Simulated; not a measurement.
The numbers below are computed, except where a source is named.
P1.5+, configuration [Ne] 3s2 3p(up 1.25, down 0.25) (fractional occupations, a model configuration). Code: a radial shooting solver on a logarithmic mesh with Libxc functionals. Model: scalar-relativistic Kohn-Sham, PBEsol, spin-polarised, spherical densities, point nucleus.

Radial electron density D(r) = 4 pi r^2 rho(r):

| r (bohr) | D(r) (e/bohr) | spin D(r) |
|---|---|---|
| 0.006908 | 1.098 | -0.0000527 |
| 0.008781 | 1.672 | -0.0000780 |
| 0.01125 | 2.542 | -0.000112 |
| 0.01431 | 3.738 | -0.000150 |
| 0.01819 | 5.364 | -0.000178 |
| 0.0233 | 7.537 | -0.000152 |
| 0.02963 | 10.06 | 0.0000297 |
| 0.03766 | 12.78 | 0.000589 |
| 0.04826 | 15.31 | 0.00205 |
| 0.06135 | 16.85 | 0.00520 |
| 0.07862 | 16.89 | 0.0118 |
| 0.09995 | 15.29 | 0.0234 |
| 0.1271 | 12.84 | 0.0423 |
| 0.1628 | 11.00 | 0.0697 |
| 0.207 | 11.29 | 0.0991 |
| 0.2631 | 13.51 | 0.119 |
| 0.3372 | 15.73 | 0.110 |
| 0.4286 | 15.33 | 0.0670 |
| 0.5449 | 11.77 | 0.0117 |
| 0.6983 | 6.771 | 0.00394 |
| 0.8877 | 3.333 | 0.103 |
| 1.128 | 2.201 | 0.307 |
| 1.446 | 2.258 | 0.519 |
| 1.838 | 2.045 | 0.564 |
| 2.337 | 1.279 | 0.410 |
| 2.995 | 0.4960 | 0.184 |
| 3.807 | 0.1218 | 0.0515 |
| 4.84 | 0.01739 | 0.00828 |
| 6.202 | 0.001142 | 0.000586 |

D(r) has 3 maxima, at r = 0.0697, 0.371, 1.51 bohr, and minima at 0.178, 1.20 bohr, inside which lie 2.18, 10.42 electrons.

Cost: the run behind this took 0.12 s of wall time on one thread (processor not recorded).
